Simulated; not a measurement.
C₂H₉GaN₂, SMILES `C[CH2][Ga]([NH2])[NH2]`. Total charge 0; spin multiplicity 1.

Cartesian coordinates in Å:
```
C -0.555 -0.447 1.964
C -0.822 0.537 0.829
Ga 0.220 0.186 -0.801
N 1.458 -1.153 -0.847
N 0.017 1.139 -2.342
H -0.796 -1.473 1.673
H -1.150 -0.216 2.853
H 0.496 -0.438 2.267
H -1.883 0.533 0.559
H -0.606 1.561 1.153
H 1.952 -1.440 -1.674
H 1.568 -1.819 -0.103
H 0.625 1.047 -3.138
H -0.525 1.984 -2.392
```

**Question.** List the harmonic frequencies (cm⁻¹, unscaled) at PBE0-D4/def2-TZVP. (Estimate.)

**Answer.** The calculation gave: 37, 97, 121, 147, 176, 199, 244, 268, 297, 386, 548, 646, 678, 684, 705, 759, 949, 975, 1048, 1232, 1259, 1407, 1451, 1494, 1499, 1558, 1572, 3035, 3048, 3083, 3098, 3112, 3619, 3622, 3722, 3725.

**Question.** Is this a minimum?

**Answer.** Yes, all 36 modes are real.

**Question.** Give the ideal-gas thermochemistry at 298.15 K and 1 bar (rigid rotor, harmonic oscillator; point group C1, symmetry number 1).

**Answer.** Zero-point energy 302.1 kJ/mol; H(298) − E = 329.7 kJ/mol; entropy 398.5 J/(mol·K), of which translation 169.6, rotation 113.4, vibration 115.5; G(298) − E = 210.9 kJ/mol. Modes under 100 cm⁻¹ are hindered rotations or soft bends, so the harmonic entropy is rough.

**Question.** Rotational constants (cm⁻¹)?

**Answer.** 0.1834, 0.07826, 0.05601.

Wall times of runs on this molecule (14 atoms): PBE0-D4/def2-TZVP relaxation, 64 s; PBE0-D4/def2-TZVP vibrational analysis, 4.9 min. They ran on 4 threads of Arm Neoverse V2. The hosts were shared with other jobs. The program was a development build.
